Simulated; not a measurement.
Reactions of CH7FO2Si2, SMILES `CO[SiH](F)O[SiH3]`.

Computed with an electronic-structure code on PBE0-D4/def2-TZVP structures; ΔE is electronic, products minus reactants. CBS: MP2 limit from def2 TZ/QZ plus the TZ coupled-cluster correction, frozen cores. This one scheme is used for every species. For Br outer-core shells are correlated without core-valence functions, which leaves a few kJ/mol of doubt a bond. Scalar relativity is left out up to krypton. Each species was taken in one conformer, which may not be the lowest.

Task: Order these by ΔE at CCSD(T)/CBS, lowest first. (An estimate is asked.)
A. `CO[SiH](F)O[SiH3]` + `C=C[SiH](F)S[SiH2]Cl` → `CO[SiH](F)S[SiH2]Cl` + `C=C[SiH](F)O[SiH3]`
B. `CO[SiH](F)O[SiH3]` → `CO[SiH2][SiH](O)F`
C. `CO[SiH](F)O[SiH3]` + H₂S → `CO[SiH](F)S` + silanol
D. `CO[SiH](F)O[SiH3]` + `F[Si](Cl)(Br)Br` → `CO[SiH](Br)O[SiH3]` + `F[Si](F)(Cl)Br`
E. `CO[SiH](F)O[SiH3]` + H₂O → `CO[SiH](O)O[SiH3]` + H–F
F. `CO[SiH](F)O[SiH3]` → `C[SiH](F)O[SiH2]O`
G. `CO[SiH](F)O[SiH3]` + `[NH2][AlH][Cl]` → `[SiH3][NH][AlH][Cl]` + `CO[SiH](O)F`
H. `CO[SiH](F)O[SiH3]` + ethylene → `C=C[SiH](F)O[SiH3]` + CH₃OH

Result: F (-24.5 kcal/mol), D (-0.6 kcal/mol), A (+2.6 kcal/mol), E (+10.8 kcal/mol), G (+12.7 kcal/mol), C (+18.8 kcal/mol), H (+27.1 kcal/mol), B (+38.0 kcal/mol).

Largest T1 diagnostic: 0.012, for `CO[SiH2][SiH](O)F`.

Wall times of runs on species here: PBE0-D4/def2-TZVP relaxation (20 runs), 0.6 s to 2.8 min each. They ran on 2 to 4 threads of various AMD EPYC, Arm Neoverse and Intel Xeon processors (where recorded), plus one NVIDIA H100 GPU for 8 of the runs. Some shared hosts and GPUs; development build.
